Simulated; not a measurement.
`N=C(F)BS` + `CCO` → `CCOBS` + `N=CF`  (ligand exchange at a B–C bond)

Isolated molecules relaxed with PBE0-D4/def2-TZVP; ΔE leaves out vibrations. CBS: MP2 limit from def2 TZ/QZ plus the TZ coupled-cluster correction, frozen cores. This one scheme is used for every species. Functionals use def2-TZVPP. Each species was taken in one conformer, which may not be the lowest.

```json
{"species": "`N=C(F)BS`", "ωB97M-V energy (Eh)": "-617.57452"}
{"species": "`CCO`", "ωB97M-V energy (Eh)": "-155.02780"}
{"species": "`CCOBS`", "ωB97M-V energy (Eh)": "-578.73638"}
{"species": "`N=CF`", "ωB97M-V energy (Eh)": "-193.90767"}
```

Question: Work out ΔE.

Answer: ΔE = (-578.73638) + (-193.90767) − (-617.57452) − (-155.02780) = -0.04173 Eh = -109.6 kJ/mol. CCSD(T)/CBS gives -108.3 kJ/mol.

Largest T1 diagnostic among the species: 0.016.

In def2-TZVPP, CCSD(T) changes the Hartree–Fock value by +17.7 kJ/mol (the triples alone add +2.9 kJ/mol) and MP2 changes it by +15.5 kJ/mol. From PBE to PBE0 (25 % exact exchange), in def2-TZVPP and without D4, ΔE moves by −4.8 kJ/mol.

Wall-clock times of runs on species here (5 to 12 atoms): PBE0-D4/def2-TZVPP single point (4 runs), 0.75 to 3.4 s each; CCSD(T)/def2-TZVPP single point (4 runs), 5.5 s to 3.1 min each. They ran on 2 to 4 threads of Arm Neoverse V1 or Arm Neoverse V2 (where recorded). Some hosts were shared, so the times are rough. The program was a development build.
